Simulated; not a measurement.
Species: Hs. Configuration: [Rn] 5f14 6d6 7s2. Calculated with a radial shooting solver on a logarithmic mesh with Libxc functionals: Dirac Kohn-Sham, LDA (Slater exchange, Perdew-Wang correlation), spin-unpolarised, spherical densities, point nucleus; open shells fill j = l - 1/2 first.

Unscreened Slater integrals over Kohn-Sham orbitals (eV). Large and small components are both included. Empty in this configuration: 7p1/2.

integral           value
F0(6d5/2,6d5/2)   11.254
F2(6d5/2,6d5/2)   5.7473
F4(6d5/2,6d5/2)   3.7593
F0(6d5/2,6d3/2)   11.775
F2(6d5/2,6d3/2)   6.0192
G2(6d5/2,6d3/2)   5.9860
G4(6d5/2,6d3/2)   3.9306
F0(6d5/2,7s1/2)   9.6846
G2(6d5/2,7s1/2)   3.8657
F0(6d5/2,5f7/2)   14.555
F2(6d5/2,5f7/2)   3.9063
F4(6d5/2,5f7/2)   1.8801
G1(6d5/2,5f7/2)   1.4086
G3(6d5/2,5f7/2)   1.2046
G5(6d5/2,5f7/2)  0.95252
F0(6d5/2,7p1/2)   7.8881
G3(6d5/2,7p1/2)   1.9018
F0(6d3/2,6d3/2)   12.375
F2(6d3/2,6d3/2)   6.3939
F0(6d3/2,7s1/2)   9.9786
G2(6d3/2,7s1/2)   3.5175
F0(6d3/2,5f7/2)   15.765
F2(6d3/2,5f7/2)   4.6287
G3(6d3/2,5f7/2)   1.5634
G5(6d3/2,5f7/2)   1.2253
F0(6d3/2,7p1/2)   8.0411
G1(6d3/2,7p1/2)   2.4066
F0(7s1/2,7s1/2)   8.8161
F0(7s1/2,5f7/2)   11.325
G3(7s1/2,5f7/2)  0.46222
F0(7s1/2,7p1/2)   7.4548
G1(7s1/2,7p1/2)   4.6317
F0(5f7/2,5f7/2)   30.186
F2(5f7/2,5f7/2)   15.255
F4(5f7/2,5f7/2)   10.108
F6(5f7/2,5f7/2)   7.4852
F0(5f7/2,7p1/2)   8.6935
G4(5f7/2,7p1/2)  0.22488
F0(7p1/2,7p1/2)   6.6001

Timing: the calculation behind this took 0.28 s (wall time) on one thread (processor not recorded).
